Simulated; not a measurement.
Values are calculated unless marked as measured or tabulated.
All-electron atom: Th66+ in [Ar] 3d6. Level of theory: Dirac Kohn-Sham, exchange-only PBE, spin-unpolarised, spherical densities, finite nucleus; open shells fill j = l - 1/2 first; Fermi nuclear charge, rms radius 5.7848 fm (a radial shooting solver on a logarithmic mesh with Libxc functionals).

Normalised radial functions P(r) = r R(r) (large component), r in bohr:

r,3s1/2
0.001831,0.7860
0.002272,0.8787
0.00282,0.9687
0.0035,1.0484
0.004343,1.1074
0.00539,1.1314
0.00669,1.1022
0.008303,0.9988
0.01031,0.7997
0.01279,0.4879
0.01587,0.0599
0.0197,-0.4627
0.02445,-1.0190
0.03035,-1.4989
0.03766,-1.7484
0.04674,-1.6022
0.05801,-0.9535
0.072,0.1535
0.08936,1.4592
0.1109,2.5311
0.1376,2.9559
0.1708,2.6044
0.212,1.7490
0.2631,0.8725
0.3266,0.3079
0.4053,0.0716
0.503,0.0100

3s1/2: eigenvalue -9326.9 eV, 2 radial nodes at r = 0.0163, 0.0701 bohr, <r> = 0.147 bohr, 90 % of the charge inside 0.216 bohr.

Time and hardware: the calculation behind this took 0.06 s of wall time on one thread (processor not recorded).
